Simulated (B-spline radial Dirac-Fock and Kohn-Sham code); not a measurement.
Binding energies of U²⁺ at several levels of theory

System: uranium as U²⁺, 1s2 2s2 2p6 3s2 3p6 3d10 4s2 4p6 4d10 4f14 5s2 5p6 5d10 5f4 6s2 6p6.

The density-functional columns are spherical, spin-unpolarised Dirac-Kohn-Sham results without Breit or QED terms: −ε is minus the orbital energy of the initial state and ΔSCF the difference of two total energies. The reference in the last column comes from multi-electron Dirac-Fock with separately optimised hole states, Breit and Lamb-shift corrections added in first order. All numbers are from an atomic code on a B-spline grid, in eV; a selection of levels is shown. For the 1s level of heavy atoms much of the gap between ΔSCF and the reference is the Breit and QED part, -735.9 eV here; for other levels the error of the functional can be larger.

```
     level    LDA −ε  LDA ΔSCF    PBE −ε  PBE ΔSCF  Dirac-Fock
    K (1s)  115569.9  116339.3  115654.7  116427.1    115607.4
   L1 (2s)   21595.1   21742.5   21608.9   21755.9     21779.1
L2 (2p1/2)   20852.9   21046.6   20859.8   21053.4     20963.6
L3 (2p3/2)   17030.1   17180.2   17033.1   17182.9     17181.7
   M1 (3s)    5457.4    5501.6    5461.1    5505.2      5571.8
M2 (3p1/2)    5113.8    5161.9    5115.4    5163.4      5203.6
M3 (3p3/2)    4233.2    4274.3    4233.7    4274.7      4324.6
M4 (3d3/2)    3677.9    3727.9    3677.7    3727.6      3744.6
M5 (3d5/2)    3499.0    3546.6    3498.8    3546.3      3568.6
   N1 (4s)    1395.8    1415.4    1397.7    1417.2      1463.5
N2 (4p1/2)    1240.0    1259.6    1240.9    1260.5      1297.1
N3 (4p3/2)    1010.2    1028.0    1011.1    1028.8      1065.9
N4 (4d3/2)     759.0     776.9     759.1     777.0       799.9
N5 (4d5/2)     716.7     734.1     716.8     734.2       757.4
N6 (4f5/2)     386.2     404.2     385.8     403.8       405.7
N7 (4f7/2)     375.1     392.9     374.7     392.5       395.0
   O1 (5s)     317.1     327.0     316.9     326.8       342.1
O2 (5p1/2)     256.4     265.9     256.0     265.5       275.6
O3 (5p3/2)     201.7     210.6     201.8     210.5       221.9
O4 (5d3/2)     112.4     120.5     112.2     120.3       121.6
O5 (5d5/2)     104.3     112.3     104.2     112.2       113.6
 O6,7 (5f)     13.49     19.46     13.25     19.22       16.23
   P1 (6s)     58.05     64.12     57.75     63.79       65.70
P2 (6p1/2)     40.75     46.45     40.46     46.13       44.87
P3 (6p3/2)     32.13     37.37     31.93     37.15       35.95
```

Question: Order the estimates of the K (1s) level by their distance from the Dirac-Fock value, nearest first.
A. PBE ΔSCF
B. PBE −ε
C. LDA ΔSCF
D. LDA −ε

Answer: D (37.5 eV), B (47.3 eV), C (731.9 eV), A (819.7 eV).

An eigenvalue near the reference for a deep level is a cancellation of errors: it lacks relaxation, carries self-interaction and omits Breit and QED terms.

Values without a named source are computed, but for edge energies of neutral atoms, which are taken from tables.
